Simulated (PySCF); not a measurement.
An unknown shows these calculated signals:

1H NMR (600 MHz, computed): δ 4.92 (m, 1H), 4.44 (m, 1H), 4.40 (m, 1H), 2.16 (s, 3H), 0.85 (br s, 2H).

13C{1H} NMR (computed): δ 127.5 (C), 118.5 (C), 74.4 (C), 6.4 (CH3).

Rapidly exchanging positions averaged, a single conformation, gas phase, no relativistic terms. PBE0/pcSseg-1 with gauge-including orbitals; GFN2-xTB geometry; PySCF 2.14.

Referencing at the same level of theory: TMS for 1H, 13C.

**Question.** Which of these does the molecule contain: a vinyl group CH=CH2, a C≡C triple bond, a Si–H bond, an NH or NH2 group, a methoxy group, a Si–CH3 group?

**Answer.** 
- A vinyl group CH=CH2: no.
- A C≡C triple bond: yes (δC 118.5, 74.4).
- A Si–H bond: yes (δH 4.44 (m), 4.40 (m)).
- An NH or NH2 group: yes (δH 0.85 (br s)).
- A methoxy group: no.
- A Si–CH3 group: no.

The data belong to `CC#C[SiH2][Si@@H](N)C#N`, C4H8N2Si2; they needn't prove each group on their own.

Carbon signals by region: 2 in the sp2 and nitrile region (100–160 ppm), 1 at 50–100 ppm, 1 below 50 ppm.

Exchangeable OH/NH protons stand at their gas-phase positions; hydrogen bonding in a real sample shifts them, mostly to higher δ. Shifts are as computed. Against solution values, carbons near 30 ppm lie about +3 ppm off and those near 130 ppm about +5 ppm. Of 1309 compounds with measured shifts, 239 miss one by over three times the rms of a fit or turn the order of signals round; such compounds aren't used in these exercises. No couplings were computed; multiplicities are counted from neighbouring protons, with m where these are inequivalent, close in shift, in a saturated or five-membered ring or joined by F or P, and br s for small geminal =CH2 splittings.

Time and hardware: the PBE0/pcSseg-1 NMR shielding run behind this (16 atoms in its input) took 32 s (wall time) on one thread of Arm Neoverse V1, with a peak memory of 0.8 GiB. The host was shared with other jobs.
